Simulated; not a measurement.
Isoelectronic series with 36 electrons, all held in the configuration [Kr], which need not be the ground one along the series. Method: Dirac Kohn-Sham, PBE, spin-unpolarised, spherical densities, finite nucleus; Fermi nuclear charge, rms radius of each element as measured or else 0.836 A^(1/3) + 0.57 fm; computed with a radial shooting solver on a logarithmic mesh with Libxc functionals. Total energies (hartree) and orbital eigenvalues (eV):

ion,E (hartree),4p3/2,4p1/2,4s1/2,3d5/2
Kr,-2790.45584,-9.0413,-9.6775,-23.0402,-80.8365
Nb5+,-3815.18980,-93.2229,-95.5980,-119.0895,-259.2018
Pd10+,-5018.03249,-226.9303,-232.5878,-266.3288,-521.4683
Sb15+,-6402.82805,-406.2174,-417.3675,-461.5686,-862.0968
Ba20+,-7974.7324,-630.1399,-649.8291,-704.7915,-1279.416
Pm25+,-9740.0905,-898.4936,-930.8006,-996.9001,-1772.690
Dy30+,-11706.4859,-1211.384,-1261.655,-1339.333,-2341.550
Lu35+,-13883.1201,-1569.090,-1644.223,-1733.998,-2985.798
Os40+,-16281.0342,-1972.003,-2080.816,-2183.287,-3705.335
Tl45+,-18913.4281,-2420.611,-2574.292,-2690.124,-4500.115
Rn50+,-21796.0526,-2915.479,-3128.172,-3258.049,-5370.127
Pa55+,-24949.4618,-3457.232,-3746.837,-3891.563,-6315.347
Cm60+,-28397.3065,-4046.572,-4435.762,-4595.973,-7335.773
Md65+,-32170.9997,-4684.248,-5201.936,-5378.102,-8431.349
Sg70+,-36309.8687,-5371.061,-6054.416,-6246.399,-9601.979
Rg75+,-40864.8853,-6107.854,-7005.221,-7211.518,-10847.49
Lv80+,-45904.5561,-6895.495,-8070.738,-8287.184,-12167.61

Cost: 17 timed runs behind this needed 0.09 to 0.11 s of wall time each (median 0.1 s), on one thread (processor not recorded).
